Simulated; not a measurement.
Results of a calculation; reference values are marked as such.
Species: Hf2+. Configuration: [Xe] 4f14 5d2. Code: a radial shooting solver on a logarithmic mesh with Libxc functionals. Model: scalar-relativistic Kohn-Sham, r2SCAN, spin-polarised, spherical densities, finite nucleus; open shells are filled with parallel spins first (spin-orbit coupling, left out, can overturn this in heavy ions); meta-GGA in the generalised Kohn-Sham scheme; Fermi nuclear charge, rms radius 5.347 fm.

Unscreened Slater integrals over Kohn-Sham orbitals (hartree). They are taken over the spin-up orbitals.

integral,value
"F0(5d,5d)",0.43510
"F2(5d,5d)",0.22265
"F4(5d,5d)",0.14525
"F0(5d,4f)",0.56651
"F2(5d,4f)",0.12583
"F4(5d,4f)",0.059016
"G1(5d,4f)",0.055679
"G3(5d,4f)",0.044937
"G5(5d,4f)",0.034137
"F0(5d,5p)",0.51469
"F2(5d,5p)",0.24000
"G1(5d,5p)",0.27777
"G3(5d,5p)",0.16994
"F0(5d,5s)",0.53425
"G2(5d,5s)",0.16953
"F0(4f,4f)",1.3750
"F2(4f,4f)",0.65117
"F4(4f,4f)",0.40819
"F6(4f,4f)",0.29358
"F0(4f,5p)",0.81585
"F2(4f,5p)",0.26478
"G2(4f,5p)",0.12900
"G4(4f,5p)",0.10054
"F0(4f,5s)",0.92742
"G3(4f,5s)",0.15830
"F0(5p,5p)",0.67092
"F2(5p,5p)",0.36083
"F0(5p,5s)",0.72109
"G1(5p,5s)",0.47926
"F0(5s,5s)",0.78783

Derived for the open shells (J is the average intra-shell exchange parameter used in DFT+U). 5d: Racah B = F2/49 - 5 F4/441 = 0.002897 hartree, C = 35 F4/441 = 0.01153 hartree, C/B = 3.98, F4/F2 = 0.652, J = (F2 + F4)/14 = 0.02628 hartree.

The calculation behind this took 0.22 s on one thread (processor not recorded).
